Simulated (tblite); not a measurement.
Calculated harmonic vibrations of the isolated species, GFN2-xTB (tblite), most abundant isotopes, no scaling. The method is semi-empirical: single wavenumbers can be off by several per cent or more. Modes of hydrogen on silicon can be 10 to 20 % off. One conformer each. Thermal functions are those of the rigid rotor and harmonic oscillator, without mixing of conformers.

Question: Order these by their heat capacity Cp at 500 K, highest first (J/(mol K)).
A. `CN(C=O)[C@@H]1C=CC[SiH2]1`
B. `O(C)[Si@H]1O[C@H]([C@H](O1)C)C`
C. `C=CC[CH+]/C=C\CF`
D. `c1nc(C2CCC2)ns1`
E. `C[C@@H]1O[C@@H](OCO[SiH2]1)C`

Answer: E (263.1), B (258.9), A (254.3), C (222.4), D (209.8).

```
                        SMILES  atoms  mass (u)  symmetry number  modes under 300 cm⁻¹  ZPE (kJ/mol)  S translation (J/(mol K))  S rotation  S vibration      S     Cp
   C[C@@H]1OCO[SiH2][C@H](C)O1     21    148.06                1                     8         436.1                      181.9       129.6        218.6  530.1  263.1
CO[Si@H]1O[C@@H](C)[C@@H](C)O1     21    148.06                1                     9         446.0                      181.9       129.5        232.9  544.3  258.9
     CN(C=O)[C@@H]1C=CC[SiH2]1     20    141.06                1                     7         407.5                      181.3       129.6        220.2  531.2  254.3
              C=CC[CH+]/C=C\CF     18    113.08                1                     6         381.5                      178.6       127.7        180.4  486.6  222.4
               c1nc(C2CCC2)ns1     17    140.04                1                     4         349.2                      181.2       128.3        158.8  468.3  209.8
```

Entropies and Cp are for 500 K and 1 bar.

Cost: 5 timed runs behind this (GFN2-xTB harmonic vibrations; inputs of 17 to 21 atoms) needed 0.55 to 2 s of wall time each (median 0.89 s), on one thread of various Arm Neoverse and Intel Xeon processors. The hosts were shared with other jobs.
